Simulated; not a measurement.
Reactions of CH₆Cl₂SSi₂ (`C[SiH](Cl)S[SiH2]Cl`).

Calculated with an electronic-structure code (gas phase, PBE0-D4/def2-TZVP geometries, no zero-point term in ΔE). CBS: MP2 limit from def2 TZ/QZ plus the TZ coupled-cluster correction, frozen cores. This one scheme is used for every species. Functionals use def2-TZVPP. B3LYP here is the variant with VWN-RPA as its local correlation; programs differ in this. Elements past krypton have def2 core potentials. For Ge, In outer-core shells are correlated without core-valence functions, which leaves a few kJ/mol of doubt a bond. Scalar relativity is left out up to krypton. Each species was taken in one conformer, which may not be the lowest.

```
                                                                                   reaction  MP2/CBS(def2) (kJ/mol)  ωB97X-V (kJ/mol)  PBE-D4 (kJ/mol)  B3LYP-D4 (kJ/mol)
                                  `C[SiH](Cl)S[SiH2]Cl` + H–F → `C[SiH](F)Cl` + `S[SiH2]Cl`                     -62               -79              -63                -76
                            `C[SiH](Cl)S[SiH2]Cl` + `BNC` → `BN(C)[SiH2]Cl` + `C[SiH](S)Cl`                      23                20               32                 23
                 `C[SiH](Cl)S[SiH2]Cl` + `[SH][GeH3]` → `Cl[SiH2][S][GeH3]` + `C[SiH](S)Cl`                       4                 5                5                  7
          `C[SiH](Cl)S[SiH2]Cl` + `F[Si](F)(S)Cl` → `F[Si](F)(Cl)S[SiH2]Cl` + `C[SiH](S)Cl`                       7                 4                4                  4
`C[SiH](Cl)S[SiH2]Cl` + `C[CH]1[CH2][GeH2]1` → `C[SiH](C)S[SiH2]Cl` + `Cl[CH]1[CH2][GeH2]1`                     131               122              116                121
            `C[SiH](Cl)S[SiH2]Cl` + `O=C=N[SiH2]O` → `C[SiH](Cl)N=C=O` + `O[SiH2]S[SiH2]Cl`                       1                -2               -2                 -1
          `C[SiH](Cl)S[SiH2]Cl` + `[F][InH][Cl]` → `C[SiH2]S[SiH2]Cl` + `[F][In]([Cl])[Cl]`                      18                17               20                 19
```

(1) Give the CCSD(T)/CBS values in the same order. (An estimate is asked.)

Largest T1 diagnostic: 0.015, for `[F][InH][Cl]`.

## Answers

(1) The program gave: -71, 20, 3, 6, 126, 0, 14 kJ/mol.

Wall times of runs on species here (2 to 15 atoms): PBE-D4/def2-TZVPP single point (20 runs), 0.2 to 11 s each on 2 to 4 threads, plus one NVIDIA H100 GPU for 3 of the runs; B3LYP-D4/def2-TZVPP single point (20 runs), 0.25 to 14 s each on 2 to 4 threads, plus one NVIDIA H100 GPU for 3 of the runs; PBE0-D4/def2-TZVP relaxation (20 runs), 0.76 to 73 s each on 2 to 4 threads, plus one NVIDIA H100 GPU for 4 of the runs; PBE0-D4/def2-TZVP vibrational analysis (14 runs), 1.2 s to 3.1 min each on 2 to 4 threads. They ran on various AMD EPYC, Arm Neoverse and Intel Xeon processors (where recorded). Some hosts and some GPUs were shared, so the times are rough. The program was a development build.
